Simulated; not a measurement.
Values are calculated unless marked as measured or tabulated.
Th V, configuration [Xe] 4f14 5d8 6s2 6p6 7p2 (not the ground configuration).

Level of theory: scalar-relativistic Kohn-Sham, AM05, spin-polarised, spherical densities, finite nucleus; open shells are filled with parallel spins first (spin-orbit coupling, left out, can overturn this in heavy ions); Fermi nuclear charge, rms radius 5.7848 fm (a radial shooting solver on a logarithmic mesh with Libxc functionals).

Energy parts (hartree):
part                       energy
total                 -26410.3218
kinetic                30744.8261
electron-nucleus      -66396.3157
Hartree                 9679.3217
exchange-correlation    -438.1540

Orbitals (lengths in bohr, moments of r in powers of bohr; <r^-3> diverges for s and p1/2; r(90%) holds 90 % of the orbital's charge):
orbital,occ.,eigenvalue (hartree),<1/r>,<r^2>,<r^-3>,r(90%)
1s up,1,-4038.653,117.8,0.0002789,-,0.0261
1s down,1,-4038.652,117.8,0.0002789,-,0.0261
2s up,1,-751.0207,27.76,0.004178,-,0.0925
2s down,1,-751.0060,27.76,0.004178,-,0.0925
2p up,3,-629.5428,23.48,0.003691,43240,0.0897
2p down,3,-629.5296,23.48,0.003691,43240,0.0897
3s up,1,-189.9884,10.25,0.02676,-,0.224
3s down,1,-189.9800,10.25,0.02676,-,0.224
3p up,3,-156.0522,9.041,0.02845,10400,0.234
3p down,3,-156.0433,9.041,0.02844,10400,0.234
3d up,5,-125.4782,8.413,0.02364,1179,0.220
3d down,5,-125.4660,8.413,0.02364,1179,0.220
4s up,1,-49.46504,4.470,0.1243,-,0.475
4s down,1,-49.45030,4.469,0.1243,-,0.475
4p up,3,-38.35594,3.954,0.1443,2704,0.515
4p down,3,-38.34133,3.954,0.1443,2703,0.515
4d up,5,-26.80384,3.572,0.1580,278.1,0.549
4d down,5,-26.78686,3.572,0.1579,278.1,0.548
4f up,7,-14.42647,3.225,0.1604,61.35,0.575
4f down,7,-14.40781,3.226,0.1601,61.41,0.574
5s up,1,-12.62874,2.009,0.5368,-,0.978
5s down,1,-12.56217,2.013,0.5358,-,0.977
5p up,3,-9.19130,1.747,0.6755,637.3,1.10
5p down,3,-9.11698,1.749,0.6750,639.4,1.10
5d up,5,-5.45183,1.460,0.9257,54.44,1.31
5d down,3,-5.37642,1.459,0.9290,54.39,1.31
6s up,1,-3.45676,0.9198,2.311,-,2.02
6s down,1,-3.42286,0.9131,2.332,-,2.03
6p up,3,-2.48689,0.7740,3.172,137.7,2.38
6p down,3,-2.46504,0.7706,3.176,135.8,2.38
6d up,0,-1.47312,0.5840,5.467,9.330,3.18
6d down,0,-1.44671,0.5939,5.285,9.714,3.11
7s up,0,-1.30510,0.4348,9.595,-,4.08
7s down,0,-1.24419,0.4436,9.455,-,4.08
7p up,2,-1.02960,0.3724,12.95,33.98,4.72

The highest occupied level is 7p up at -28.017 eV. The configuration is held as typed, so some empty levels lie below it. The spin density at the nucleus is -1.64 e/bohr^3 (1s -2.00, 2s -5.71, 3s 0.02, 4s 4.16, 5s -23.84, 6s 25.72). Summed over all electrons, <r^2> = 67.55 bohr^2, which gives a Langevin (diamagnetic) susceptibility term of -53.5 x 10^-6 cm^3/mol.

Timing: the calculation behind this needed 0.37 s of wall time on one thread (processor not recorded).
